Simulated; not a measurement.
BBr₃ (SMILES BrB(Br)Br), singlet, at a GFN2-xTB geometry.

The program was given this input:
Input:
```yaml
crystal:
  periodic: [false, false, false]
  atoms:
    - {symbol: B, position_ang: [0.01808306, -0.01978242, -0.03760993]}
    - {symbol: Br, position_ang: [-1.50731106, -1.11118164, -0.13755349]}
    - {symbol: Br, position_ang: [0.01971195, 1.66670358, -0.86448993]}
    - {symbol: Br, position_ang: [1.48501581, -0.55269588, 1.00741627]}
basis:
  gaussian:
    orbitals: def2-SVP
hamiltonian:
  xc: hf
```

Task: What number of basis functions does HF/def2-SVP give?

Result: 110

Task: Estimate the total energy that HF/def2-SVP returns for this input.

Result: -7741.0723 Eh
